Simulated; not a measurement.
Results of a calculation; reference values are marked as such.
Species: Cm V. Configuration: [Xe] 4f14 5d10 5f6 6s1 6p6 6f1 (not the ground configuration). Level of theory: Dirac Kohn-Sham, PBE, spin-unpolarised, spherical densities, point nucleus; open shells fill j = l - 1/2 first (a radial shooting solver on a logarithmic mesh with Libxc functionals).

Radial electron density D(r) = 4 pi r^2 rho(r):

r (bohr),D(r) (e/bohr)
0.0009875,29.12
0.00136,42.75
0.001873,61.06
0.002579,84.03
0.003523,109.3
0.004852,133.8
0.006682,150.0
0.009202,151.6
0.01257,140.8
0.01731,133.0
0.02384,148.7
0.03283,180.0
0.04485,184.0
0.06177,156.4
0.08507,163.8
0.1171,182.9
0.16,135.2
0.2204,121.9
0.3035,129.4
0.418,69.42
0.571,45.86
0.7864,36.14
1.083,19.06
1.491,10.12
2.037,3.584
2.806,0.7484
3.864,0.3313
5.321,0.1145
7.269,0.01162
10.01,0.0001784

D(r) has 4 maxima, at r = 0.00810, 0.0395, 0.111, 0.271 bohr, and minima at 0.0170, 0.0696, 0.195 bohr, inside which lie 2.10, 10.85, 30.23 electrons.

The run behind this needed 0.29 s of wall time on one thread (processor not recorded).
